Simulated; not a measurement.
Consider the isomerisation: `CC[SiH](N)F` → `C[SiH2]NCF`.

Calculated with an electronic-structure code (gas phase, PBE0-D4/def2-TZVP geometries, no zero-point term in ΔE). CCSD(T)/CBS adds triple-zeta CCSD(T) − MP2 to the extrapolated MP2 energy (def2 sets, frozen cores). Functionals use def2-TZVPP. Each species was taken in one conformer, which may not be the lowest.

| level | ΔE (kJ/mol) |
| --- | --- |
| PBE0 | 224.2 |
| HF/def2-QZVPP | 234.5 |
| SCS-MP2/def2-QZVPP | 241.7 |
| MP2/CBS(def2) | 249.3 |

Question: What does CCSD(T)/CBS give? (Best estimate.)

Answer: The calculation gave: +239.2 kJ/mol. The listed levels differ from it by -15.0, -4.7, 2.5, 10.1 kJ/mol.

Largest T1 diagnostic among the species: 0.011.

From PBE to PBE0 (25 % exact exchange), in def2-TZVPP and without D4, ΔE moves by +7.8 kJ/mol.

CCSD(T)/CBS has its own doubt, a few kJ/mol and more with outer-core shells, so smaller differences from it don't rank the levels.

Wall times of runs on species here (13 atoms): PBE0-D4/def2-TZVPP single point (2 runs), 3.2 to 3.6 s each; CCSD(T)/def2-TZVPP single point (2 runs), 4.3 to 4.9 min each. They ran on 4 threads of Arm Neoverse V1 or Arm Neoverse V2. The hosts were shared, and the program was a development build.
